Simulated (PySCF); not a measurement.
A PySCF script (with the pyscf-properties extension) for the NMR shieldings of SMILES [SiH2](O)N1CC[SiH2]C1, C3H11NOSi2, on a GFN2-xTB geometry:

```python
import basis_set_exchange as bse
import numpy as np
from pyscf import gto, dft
from pyscf.prop import nmr

atoms = """
O     3.003434    0.541382    0.566916
Si    2.061157   -0.771205    0.382095
N     0.429516   -0.281528    0.177339
C    -0.601500   -1.144277   -0.341112
C    -1.593836   -0.289064   -1.140300
Si   -1.669005    1.325051   -0.132968
C    -0.164569    0.811150    0.927493
H     2.981592    1.244273   -0.076901
H     2.396965   -1.492830    1.608947
H     2.377430   -1.517098   -0.837226
H    -0.142445   -1.921676   -0.953497
H    -1.136420   -1.637300    0.485989
H    -1.195412   -0.109511   -2.138683
H    -2.543629   -0.805750   -1.258757
H    -1.420240    2.518606   -0.945263
H    -2.892338    1.472925    0.660309
H     0.580123    1.590727    1.079081
H    -0.479583    0.472441    1.924881
"""
names = dict.fromkeys(["O", "Si", "N", "C", "H"], "pcSseg-1")
basis = {el: gto.basis.parse(bse.get_basis(n, elements=[el], fmt="nwchem")) for el, n in names.items()}
mol = gto.M(atom=atoms, basis=basis, charge=0, verbose=0)
mf = dft.RKS(mol, xc="PBE0")
mf.grids.level = 2
mf.grids.alignment = dft.numint.BLKSIZE   # the property module wants whole blocks of grid points
mf.conv_tol = 1e-9
mf.kernel()

calc = nmr.RKS(mf)   # GIAO
C = mf.mo_coeff
Co = C[:, mf.mo_occ > 0]
resp = mf.gen_response(singlet=True, hermi=2)
def vind(x):   # induced exchange potential for any number of trial vectors
    d = np.einsum("pi,xij,qj->xpq", C, 2 * x.reshape(-1, C.shape[1], Co.shape[1]), Co, optimize=True)
    return np.einsum("xpq,pi,qj->xij", resp(d - d.transpose(0, 2, 1)), C, Co, optimize=True).ravel()
mo1, _ = nmr.rhf.solve_mo1(calc, with_cphf=vind)
sigma = calc.kernel(mo1)
for i, s in enumerate(sigma):   # ppm
    w = np.linalg.eigvalsh((s + s.T) / 2)
    print("%2d %-2s iso %8.1f  s11 %8.1f  s22 %8.1f  s33 %8.1f" % (i, mol.atom_pure_symbol(i), w.mean(), *w))
```

Q: What does it print?

A: 
```
 0 O  iso    304.5  s11    270.3  s22    310.2  s33    333.1
 1 Si iso    382.7  s11    364.2  s22    366.4  s33    417.5
 2 N  iso    210.1  s11    157.6  s22    212.5  s33    260.1
 3 C  iso    137.7  s11    108.8  s22    135.3  s33    169.1
 4 C  iso    173.3  s11    150.5  s22    170.5  s33    198.9
 5 Si iso    387.0  s11    343.9  s22    389.7  s33    427.5
 6 C  iso    155.8  s11    128.2  s22    145.0  s33    194.2
 7 H  iso     30.6  s11     22.3  s22     26.6  s33     42.8
 8 H  iso     26.8  s11     22.9  s22     24.8  s33     32.8
 9 H  iso     26.8  s11     22.8  s22     25.5  s33     32.1
10 H  iso     28.2  s11     22.6  s22     27.9  s33     34.2
11 H  iso     29.3  s11     22.9  s22     28.3  s33     36.7
12 H  iso     30.7  s11     25.7  s22     27.9  s33     38.5
13 H  iso     30.7  s11     25.8  s22     27.5  s33     38.9
14 H  iso     27.7  s11     24.3  s22     24.8  s33     34.0
15 H  iso     27.5  s11     24.2  s22     24.6  s33     33.8
16 H  iso     28.5  s11     22.8  s22     29.0  s33     33.9
17 H  iso     29.6  s11     23.4  s22     27.5  s33     37.8
```

These numbers come from an equivalent density-fitted implementation of the same equations, which agrees with the script to about 0.01 ppm for H and up to a few tenths of a ppm for heavy atoms, so last digits may differ.

Q: Turn these shieldings into chemical shifts. Shifts are taken against calculated references (same method and geometry level): 17O (σref 336.08) against H2O; TMS for 29Si (σref 349.16) and 13C (σref 186.93) and 1H (σref 31.72); NH3 for 15N (σref 267.73).

A: Averaging equivalent atoms: O 0: 31.5; Si 1: -33.6; Si 5: -37.9; N 2: 57.6; C 3: 49.2; C 6: 31.1; C 4: 13.6; H 8/9: 4.90; H 14/15: 4.10; H 10/11: 2.96; H 16/17: 2.66; H 7: 1.15; H 12/13: 1.00 ppm. Experimental scales use liquid or dissolved standards, which lie at an offset from isolated NH3 (liquid NH3: subtract about 20 ppm) and H2O (liquid H2O: subtract about 36 ppm).

Size and cost of the density-fitted run: 188 basis functions, 49 s wall time on 1 thread of an Arm Neoverse N1, shared host.
